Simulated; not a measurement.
C5H7ClO2Sn, SMILES `CC1=CC(C)=[O+][Sn-]([Cl])[O]1`, relaxed with RKS PBE0-D4/def2-TZVP in the Gaussian-basis code of the program from a PBE-D4/def2-SVP geometry. The force threshold is 0.005 eV/Å; the program also tests the step.

The species carries charge 0 and has multiplicity 1. Sn: def2 effective core potential.

Start:

```xyz
16

C     0.715    2.069   -1.407
C    -0.158    0.984   -0.816
C     0.452   -0.025   -0.038
C    -0.167   -1.181    0.487
C     0.697   -2.211    1.180
O    -1.420   -1.466    0.420
Sn   -3.038   -0.080   -0.155
Cl   -2.804    1.167    1.923
O    -1.410    1.066   -1.103
H     0.083    2.844   -1.875
H     1.396    1.644   -2.173
H     1.350    2.529   -0.623
H     1.537    0.062    0.115
H     1.265   -1.743    2.009
H     0.063   -3.022    1.580
H     1.439   -2.638    0.475
```

```json
{"step": "1", "energy (eV)": "-27740.3570", "largest force (eV/Å)": "0.854", "largest move (Å)": "0.000"}
{"step": "2", "energy (eV)": "-27740.4634", "largest force (eV/Å)": "0.269", "largest move (Å)": "0.076"}
{"step": "3", "energy (eV)": "-27740.4728", "largest force (eV/Å)": "0.058", "largest move (Å)": "0.027"}
{"step": "4", "energy (eV)": "-27740.4735", "largest force (eV/Å)": "0.021", "largest move (Å)": "0.014"}
{"step": "5", "energy (eV)": "-27740.4737", "largest force (eV/Å)": "0.011", "largest move (Å)": "0.008"}
{"step": "6", "energy (eV)": "-27740.4741", "largest force (eV/Å)": "0.070", "largest move (Å)": "0.050"}
{"step": "7", "energy (eV)": "-27740.4746", "largest force (eV/Å)": "0.086", "largest move (Å)": "0.031"}
{"step": "8", "energy (eV)": "-27740.4757", "largest force (eV/Å)": "0.114", "largest move (Å)": "0.042"}
{"step": "9", "energy (eV)": "-27740.4759", "largest force (eV/Å)": "0.257", "largest move (Å)": "0.082"}
{"step": "10", "energy (eV)": "-27740.4843", "largest force (eV/Å)": "0.105", "largest move (Å)": "0.133"}
{"step": "11", "energy (eV)": "-27740.4877", "largest force (eV/Å)": "0.050", "largest move (Å)": "0.073"}
{"step": "14", "energy (eV)": "-27740.4910", "largest force (eV/Å)": "0.028", "largest move (Å)": "0.048"}
{"step": "17", "energy (eV)": "-27740.4974", "largest force (eV/Å)": "0.225", "largest move (Å)": "0.097"}
{"step": "20", "energy (eV)": "-27740.5042", "largest force (eV/Å)": "0.066", "largest move (Å)": "0.021"}
{"step": "23 (rejected)", "energy (eV)": "-27740.5059", "largest force (eV/Å)": "0.297", "largest move (Å)": "0.091"}
{"step": "26", "energy (eV)": "-27740.5127", "largest force (eV/Å)": "0.129", "largest move (Å)": "0.028"}
{"step": "29", "energy (eV)": "-27740.5194", "largest force (eV/Å)": "0.083", "largest move (Å)": "0.017"}
{"step": "32 (rejected)", "energy (eV)": "-27740.5201", "largest force (eV/Å)": "0.251", "largest move (Å)": "0.086"}
{"step": "35", "energy (eV)": "-27740.5255", "largest force (eV/Å)": "0.096", "largest move (Å)": "0.029"}
{"step": "38", "energy (eV)": "-27740.5277", "largest force (eV/Å)": "0.075", "largest move (Å)": "0.026"}
{"step": "41", "energy (eV)": "-27740.5287", "largest force (eV/Å)": "0.018", "largest move (Å)": "0.035"}
{"step": "44", "energy (eV)": "-27740.5289", "largest force (eV/Å)": "0.008", "largest move (Å)": "0.008"}
{"step": "47", "energy (eV)": "-27740.5289", "largest force (eV/Å)": "0.003", "largest move (Å)": "0.002"}
```

End:

```xyz
16

C     0.699    2.120   -1.301
C    -0.099    0.944   -0.838
C     0.496   -0.007   -0.009
C    -0.104   -1.182    0.444
C     0.689   -2.144    1.268
O    -1.304   -1.538    0.211
Sn   -2.892   -0.298   -0.506
Cl   -2.933    0.945    1.553
O    -1.298    0.909   -1.265
H     0.246    3.028   -0.895
H     0.640    2.190   -2.389
H     1.741    2.067   -0.991
H     1.526    0.161    0.273
H     1.732   -1.849    1.366
H     0.234   -2.207    2.260
H     0.626   -3.139    0.821
```

Run time 110 s (5 threads of an AMD EPYC 7R13 on a shared host and a share of an NVIDIA H100 80 GB); peak host memory 1.1 GiB.
